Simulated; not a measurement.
The numbers below are computed, except where a source is named.
Ionisation ladder of fermium, from Fm66+ to Fm87+. Each ion is in the ground configuration listed by NIST, and IE = E(next ion) - E(this ion). Code: a radial shooting solver on a logarithmic mesh with Libxc functionals. Model: Dirac Kohn-Sham, PBE, spin-unpolarised, spherical densities, finite nucleus; open shells fill j = l - 1/2 first; Fermi nuclear charge, rms radius 5.89 fm (estimated from 0.836 A^(1/3) + 0.57 fm).

| species | configuration | E (hartree) | IE, Delta-SCF (eV) | -e(HOMO) (eV) | HOMO | <r> HOMO (bohr) | IE, NIST (eV) | kind | error (eV) |
|---|---|---|---|---|---|---|---|---|---|
| Fm66+ | [Ar] 3d10 4s2 4p4 | -31047.6283 | 4761.4 | 4719.6 | 4p3/2 | 0.275 | 4760 | theory | +1.4 |
| Fm67+ | [Ar] 3d10 4s2 4p3 | -30872.6517 | 4845.0 | 4803.2 | 4p3/2 | 0.274 | 4840 | theory | +5.0 |
| Fm68+ | [Ar] 3d10 4s2 4p2 | -30694.6017 | 5440.5 | 5393.8 | 4p1/2 | 0.247 | 5420 | theory | +20.5 |
| Fm69+ | [Ar] 3d10 4s2 4p1 | -30494.6674 | 5533.9 | 5487.2 | 4p1/2 | 0.246 | 5510 | theory | +23.9 |
| Fm70+ | [Ar] 3d10 4s2 | -30291.2988 | 5792.6 | 5746.9 | 4s1/2 | 0.251 | 5760 | theory | +32.6 |
| Fm71+ | [Ar] 3d10 4s1 | -30078.4257 | 5884.4 | 5838.3 | 4s1/2 | 0.250 | 5860 | theory | +24.4 |
| Fm72+ | [Ar] 3d10 | -29862.1793 | 9200.7 | 9106.2 | 3d5/2 | 0.122 | 9200 | theory | +0.7 |
| Fm73+ | [Ar] 3d9 | -29524.0590 | 9390.8 | 9295.5 | 3d5/2 | 0.122 | 9370 | theory | +20.8 |
| Fm74+ | [Ar] 3d8 | -29178.9541 | 9582.3 | 9486.3 | 3d5/2 | 0.121 | 9570 | theory | +12.3 |
| Fm75+ | [Ar] 3d7 | -28826.8123 | 9775.1 | 9678.5 | 3d5/2 | 0.120 | 9770 | theory | +5.1 |
| Fm76+ | [Ar] 3d6 | -28467.5826 | 9969.4 | 9872.0 | 3d5/2 | 0.120 | 9970 | theory | -0.6 |
| Fm77+ | [Ar] 3d5 | -28101.2145 | 10165.0 | 10067.0 | 3d5/2 | 0.119 | 10160 | theory | +5.0 |
| Fm78+ | [Ar] 3d4 | -27727.6587 | 10675.4 | 10572.5 | 3d3/2 | 0.113 | 10660 | theory | +15.4 |
| Fm79+ | [Ar] 3d3 | -27335.3452 | 10882.1 | 10778.5 | 3d3/2 | 0.113 | 10860 | theory | +22.1 |
| Fm80+ | [Ar] 3d2 | -26935.4360 | 11090.1 | 10985.9 | 3d3/2 | 0.112 | 11080 | theory | +10.1 |
| Fm81+ | [Ar] 3d1 | -26527.8812 | 11299.5 | 11194.6 | 3d3/2 | 0.112 | 11280 | theory | +19.5 |
| Fm82+ | [Ar] | -26112.6333 | 11875.3 | 11786.3 | 3p3/2 | 0.131 | 11850 | theory | +25.3 |
| Fm83+ | [Ne] 3s2 3p5 | -25676.2251 | 12053.4 | 11964.3 | 3p3/2 | 0.130 | 12020 | theory | +33.4 |
| Fm84+ | [Ne] 3s2 3p4 | -25233.2693 | 12231.8 | 12142.6 | 3p3/2 | 0.130 | 12220 | theory | +11.8 |
| Fm85+ | [Ne] 3s2 3p3 | -24783.7576 | 12410.2 | 12321.1 | 3p3/2 | 0.130 | 12390 | theory | +20.2 |
| Fm86+ | [Ne] 3s2 3p2 | -24327.6901 | 14244.4 | 14141.2 | 3p1/2 | 0.112 | 14180 | theory | +64.4 |
| Fm87+ | [Ne] 3s2 3p1 | -23804.2173 | 14450.7 | 14347.6 | 3p1/2 | 0.112 | 14400 | theory | +50.7 |

Reference values: NIST Atomic Spectra Database (exp. = measured, semi-emp. = semi-empirical, theory = theoretical value adopted there). The ionisation energy per charge of the ion left behind rises most, in proportion, at Fm72+ ([Ar] 3d10), from 81.727 to 126.04 eV. Spin polarisation and multiplet splitting are left out, so open shells lie too high by an amount that depends on their filling.

Beside tabulated values, note that spin-unpolarised runs miss the spin-polarisation part of the exchange energy of open shells.

Timing: 23 timed runs behind this needed 0.04 to 0.1 s of wall time each (median 0.07 s), on one thread (processor not recorded).
